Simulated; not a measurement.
trans-Ru(SnMe3)2(CO)4 (C₁₀H₁₈O₄RuSn₂) was relaxed with PBE-D4 (def2-SVP) in these states: charge +1 doublet, neutral singlet, neutral triplet. The geometries follow in no particular order.

In the def2 sets Ru, Sn take a core potential; there is no spin–orbit coupling.

A:

```xyz
35

Ru   -0.0008    0.0082   -0.0033
Sn    2.7263    0.2075   -0.1620
C     3.6721   -1.6440    0.5099
C     3.3809    0.6140   -2.2062
C     3.4376    1.8284    1.1193
H     4.7739   -1.5464    0.4432
H     3.3466   -2.4934   -0.1213
H     3.3923   -1.8520    1.5609
H     3.0583   -0.2015   -2.8819
H     2.9462    1.5675   -2.5635
H     4.4861    0.6891   -2.2334
H     2.9910    2.7910    0.8028
H     3.1545    1.6316    2.1716
H     4.5411    1.9036    1.0516
Sn   -2.7265   -0.2050    0.1616
C    -3.4411   -1.7294   -1.2316
C    -3.3590   -0.7726    2.1742
C    -3.6888    1.6866   -0.3573
H    -4.5443   -1.8110   -1.1662
H    -2.9924   -2.7115   -0.9857
H    -3.1613   -1.4577   -2.2680
H    -2.9196   -1.7510    2.4489
H    -3.0294   -0.0135    2.9096
H    -4.4637   -0.8516    2.2077
H    -3.3629    2.4871    0.3347
H    -3.4203    1.9771   -1.3915
H    -4.7892    1.5761   -0.2886
C     0.1645   -0.1382    1.9172
O     0.2699   -0.2254    3.0684
C    -0.1650    0.1567   -1.9237
O    -0.2698    0.2461   -3.0747
C     0.1184   -1.9147   -0.1633
O     0.1870   -3.0679   -0.2609
C    -0.1215    1.9312    0.1542
O    -0.1912    3.0847    0.2472
```

B:

```xyz
35

Ru   -0.008    0.008    0.002
Sn    1.955    2.016   -0.346
C     3.786    0.927   -0.752
C     1.255    3.223   -2.005
C     1.980    3.061    1.554
H     4.604    1.669   -0.845
H     3.703    0.361   -1.699
H     4.019    0.237    0.081
H     1.186    2.616   -2.927
H     0.270    3.670   -1.773
H     1.992    4.036   -2.162
H     1.002    3.539    1.751
H     2.233    2.366    2.377
H     2.761    3.847    1.495
Sn   -1.954   -2.017    0.346
C    -2.081   -2.957   -1.605
C    -1.164   -3.313    1.894
C    -3.760   -0.957    0.911
H    -2.850   -3.753   -1.545
H    -1.112   -3.413   -1.882
H    -2.385   -2.221   -2.372
H    -0.190   -3.736    1.586
H    -1.053   -2.761    2.845
H    -1.888   -4.141    2.038
H    -3.625   -0.444    1.881
H    -4.040   -0.224    0.131
H    -4.571   -1.707    1.008
C     0.960   -0.582    1.585
O     1.536   -0.927    2.522
C    -0.974    0.601   -1.581
O    -1.549    0.948   -2.518
C     1.033   -1.219   -1.094
O     1.647   -1.947   -1.743
C    -1.051    1.234    1.098
O    -1.668    1.960    1.746
```

C:

```
atom   x (Å)   y (Å)   z (Å)
 Ru1  -0.014  -0.018  -0.033
 Sn2   0.363  -2.464   1.135
  C3   0.833  -2.131   3.236
  C4  -1.479  -3.603   0.898
  C5   2.033  -3.417   0.110
  H6   0.995  -3.108   3.733
  H7  -0.001  -1.598   3.730
  H8   1.753  -1.521   3.315
  H9  -2.316  -3.071   1.388
 H10  -1.704  -3.727  -0.178
 H11  -1.349  -4.600   1.365
 H12   1.792  -3.551  -0.962
 H13   2.935  -2.783   0.204
 H14   2.225  -4.406   0.573
Sn15  -0.357   2.470  -1.123
 C16  -2.115   3.355  -0.188
 C17   1.431   3.650  -0.728
 C18  -0.673   2.184  -3.260
 H19  -2.293   4.356  -0.627
 H20  -1.953   3.453   0.902
 H21  -2.995   2.710  -0.368
 H22   1.577   3.750   0.364
 H23   2.315   3.154  -1.171
 H24   1.307   4.656  -1.177
 H25   0.208   1.691  -3.710
 H26  -1.567   1.551  -3.418
 H27  -0.831   3.171  -3.739
 C28   1.903   0.285   0.150
 O29   3.071   0.393   0.117
 C30  -1.932  -0.320  -0.217
 O31  -3.099  -0.431  -0.190
 C32  -0.648   0.684   1.672
 O33  -1.175   1.065   2.649
 C34   0.620  -0.720  -1.737
 O35   1.140  -1.106  -2.715
```

Q: Judge from the bond lengths which geometry belongs to which state (an estimate).

A: A is the neutral singlet (Ru1–Sn2 2.739 Å, Ru1–Sn15 2.739 Å, C28–O29 1.159 Å); B is the charge +1 doublet (Ru1–Sn2 2.830 Å, Ru1–Sn15 2.829 Å, C28–O29 1.152 Å); C is the neutral triplet (Ru1–Sn2 2.737 Å, Ru1–Sn15 2.738 Å, C28–O29 1.173 Å).

The name describes the singlet; other states may take another shape.

Run times: 3 timed runs behind this (PBE-D4/def2-SVP relaxation; inputs of 35 atoms) took 20 to 42 s of wall time each, on one NVIDIA H100 GPU, with 2 threads of AMD EPYC 7R13. Launch command: `dft run in.yaml --threads 2 --pin off --events-out ev --progress --plain --max-ram 32768MiB --backend cuda --devices 0, --max-vram 18GiB`. The hosts and some GPUs were shared, so the times are rough. The program was a development build.
